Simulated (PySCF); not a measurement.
Rn⁷⁵⁺: ionisation energy

Rn⁷⁵⁺ [Ne] 3s1 (2S) → Rn⁷⁶⁺ [Ne] (1S), as a difference of total energies. All numbers are calculated (PySCF 2.14, scalar relativity by spin-free X2C-1e, in an uncontracted even-tempered set (17 s from 25 bohr⁻², ratio 2.5; 12 p from 33 bohr⁻², ratio 2.5; 4 d from 120 bohr⁻², ratio 2.7; 4 f from 180 bohr⁻², ratio 2.7)). Correlated levels: outer shells: 1s2 frozen; virtual orbitals above 40 to 60 times the deepest correlated orbital energy dropped. The calculations carry no spin-orbit coupling.

```csv
method,ionisation energy (eV)
UHF,10296.5
LDA,10300.5
PBE,10307.9
PBE0,10305.2
r2SCAN,10295.3
TPSS,10303.7
r2SCAN0,10295.8
MP2 (outer shells),10297.4
SCS-MP2 (outer shells),10297.2
```

Breit and QED terms and the two-electron picture change are absent.

For comparison: 10290 ± 100 eV (theoretical estimate listed by NIST; NIST Atomic Spectra Database, ionization energies).
